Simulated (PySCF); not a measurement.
Gas-phase reaction: B(OCH₃)₃ + 3 HCOOH → B(OH)₃ + 3 CH₃COOH

Computed with PySCF and rigid-rotor harmonic-oscillator thermochemistry at 1 bar. † marks an energy on the PBE0/def2-TZVP geometry and frequencies; other levels use their own. MP2 and CCSD(T) freeze the core. 6-31G* has spherical d functions here. All species are closed-shell singlets. MP2 isn't extrapolated to the basis-set limit; its ΔH°(298 K) is -250.4 kJ in def2-SVP and -264.6 kJ in def2-TZVPP. CCSD(T) isn't extrapolated to the basis-set limit. The harmonic model lacks anharmonicity and excited electronic states, which grow with temperature; levels with a mode under 35 cm⁻¹ are left out. Internal rotation in B(OCH₃)₃, HCOOH, B(OH)₃, CH₃COOH is treated as a harmonic vibration of one conformer, which makes the entropy rough.

ΔH° and ΔS° at 298 K: CCSD(T)/def2-SVP† -233 kJ, -9 J/K; HF/6-31G* -204 kJ, -8 J/K; HF/def2-TZVP† -237 kJ, -9 J/K; MP2/def2-SVP† -250 kJ, -9 J/K; MP2/def2-TZVPP† -265 kJ, -9 J/K; PBE/def2-TZVP† -245 kJ, -9 J/K.

With the heat capacities included, give log10 K (1 bar) at 1000, 1200, 1400, 1600, 1800 K from CCSD(T)/def2-SVP†, HF/6-31G*, HF/def2-TZVP†, MP2/def2-SVP†, MP2/def2-TZVPP†, PBE/def2-TZVP†.


```tsv
T (K)	CCSD(T)/def2-SVP†	HF/6-31G*	HF/def2-TZVP†	MP2/def2-SVP†	MP2/def2-TZVPP†	PBE/def2-TZVP†
1000	12.1	10.6	12.3	13.0	13.7	12.7
1200	10.1	8.9	10.3	10.9	11.5	10.6
1400	8.7	7.7	8.9	9.4	9.9	9.2
1600	7.7	6.8	7.8	8.3	8.7	8.1
1800	6.9	6.1	7.0	7.4	7.8	7.2
```
